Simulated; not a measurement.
Consider the ligand exchange at a B–C bond: `BC=O` + `N=C(O)Cl` → `BOC(=N)Cl` + `C=O`.

Calculated with an electronic-structure code (gas phase, PBE0-D4/def2-TZVP geometries, no zero-point term in ΔE). CCSD(T)/CBS is the MP2 limit (def2-TZVPP, def2-QZVPP) plus CCSD(T) − MP2 in def2-TZVPP, frozen cores. This one scheme is used for every species. Functionals use def2-TZVPP. HSE06 is defined as in plane-wave codes. One conformer a species, not always the lowest.

```
           level  ΔE (kJ/mol)  difference from CCSD(T)/CBS
          PBE-D4        -86.9                         21.7
       revPBE-D4        -88.4                         20.2
         BLYP-D4        -99.5                          9.1
          B97M-V        -98.4                         10.2
      r2SCAN0-D4       -100.9                          7.7
        HSE06-D4        -97.2                         11.4
    CAM-B3LYP-D4       -110.6                         -2.0
         ωB97X-V       -105.8                          2.8
             PBE        -85.1                         23.5
          revPBE        -85.0                         23.6
          r2SCAN        -91.3                         17.3
         LC-ωPBE       -101.1                          7.5
    MP2/def2-SVP       -119.9                        -11.3
CCSD(T)/def2-SVP       -122.1                        -13.5
 CCSD/def2-TZVPP       -114.8                         -6.2
   HF/def2-QZVPP       -129.3                        -20.7
     CCSD(T)/CBS       -108.6                            0
```

Largest T1 diagnostic among the species: 0.021, so the coupled-cluster value is less sure than usual.

From r2SCAN to r2SCAN0 (25 % exact exchange), in def2-TZVPP and without D4, ΔE moves by −8.9 kJ/mol. At CCSD(T), def2-SVP lies −13.5 kJ/mol from the extrapolated value and def2-TZVPP −2.4 kJ/mol. Leaving LDA and LC-ωPBE aside and taking each functional with its dispersion term where it has one, the values, not all of them listed here, spread over 30.4 kJ/mol, from BHLYP-D4 to PBE-D4.

CCSD(T)/CBS has its own doubt, a few kJ/mol and more with outer-core shells, so smaller differences from it don't rank the levels.

Wall times of runs on species here (4 to 8 atoms): HSE06-D4/def2-TZVPP single point, 0.45 s; revPBE-D4/def2-TZVPP single point (4 runs), 0.35 to 4.2 s each; LC-wPBE/def2-TZVPP single point (3 runs), 1.2 to 5.5 s each; r2SCAN0-D4/def2-TZVPP single point (4 runs), 0.7 to 11 s each; MP2/def2-QZVPP single point (3 runs), 5.5 to 36 s each; PBE0-D4/def2-TZVP vibrational analysis (4 runs), 4 s to 3.9 min each. They ran on 2 threads of Arm Neoverse N1 or Arm Neoverse V1 (where recorded). Some hosts were shared with other jobs. The program was a development build.
